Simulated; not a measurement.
Saddle point of C2H7BClN, closed shell (C₂H₇BClN ([CH3][NH][B]([CH3])[Cl]) → C₂H₆BN ([CH3][B][N][CH3]) + HCl; bonds formed: Cl2–H5; bonds broken: B1–Cl2, N3–H5), PBE0-D4/def2-TZVP structure:

B1  (-0.365, 0.075, -0.436)
Cl2  (1.889, -0.477, -1.867)
N3  (0.500, -0.104, 0.504)
C4  (0.753, -0.131, 1.912)
H5  (1.381, -0.327, -0.350)
C6  (-1.458, 0.304, -1.463)
H7  (1.518, 0.604, 2.169)
H8  (-0.150, 0.092, 2.482)
H9  (1.119, -1.116, 2.208)
H10  (-2.405, 0.531, -0.965)
H11  (-1.588, -0.588, -2.079)
H12  (-1.192, 1.138, -2.115)
(Å)

Energies are electronic, without zero-point energy. Barriers and step energies count from the start structure reached by relaxing down the imaginary mode; all methods use the PBE0-D4 structures, on which another method's saddle can fall below an end. Computed with an electronic-structure code (basis: def2-TZVPP, with def2-QZVPP for the basis limit); correlated methods freeze the cores. B3LYP uses VWN-RPA correlation. Extrapolation: Hartree–Fock as exp(−7.88 √X), correlation as X^−2.97.

```tsv
method	barrier (kcal/mol)	step energy (kcal/mol)
SPW92	56.62	48.46
PBE-D4	55.83	44.17
BLYP-D4	53.55	39.89
r2SCAN-D4	58.17	46.66
B97M-V	60.64	46.67
PBE0-D4	60.40	47.85
B3LYP-D4	57.62	43.34
r2SCAN0-D4	61.40	49.11
BHLYP-D4	62.58	47.51
CAM-B3LYP-D4	?	45.38
wB97X-V	62.90	48.36
wB97M-V	61.34	46.81
B2PLYP	59.70	43.70
PBE-QIDH	?	49.15
RPA on PBE	?	45.22
HF	66.22	48.12
MP2	62.54	45.21
CCSD	64.79	46.43
CCSD(T)	63.44	45.69
```

Problem. Fill in the withheld barriers. (To be estimated.)

Solution. The calculation gives: RPA on PBE 63.74; PBE-QIDH 63.64; CAM-B3LYP-D4 60.30 kcal/mol. Each is the energy of the saddle less that of the start structure, by the same method.

For comparison, the barrier by CCSD(T) at an estimated basis limit (MP2 extrapolated from triple and quadruple zeta, plus CCSD(T) − MP2 in triple zeta) is 62.00 kcal/mol.

The T1 diagnostic stays at or below 0.014. The end structure is not quite a true minimum (one mode of 33i cm⁻¹).

Labels in which every atom is bracketed show which atoms are joined, not bond orders.

For scale, one of the runs: CCSD(T)/def2-TZVPP, 264 basis functions, launched by `dft run in.yaml --threads 8 --pin off --events-out ev --progress --plain --max-ram 19148MiB`. The run took 2 min on 8 CPU threads of an AMD EPYC 7R43 (shared host), with 6.6 GiB of host memory at its peak.
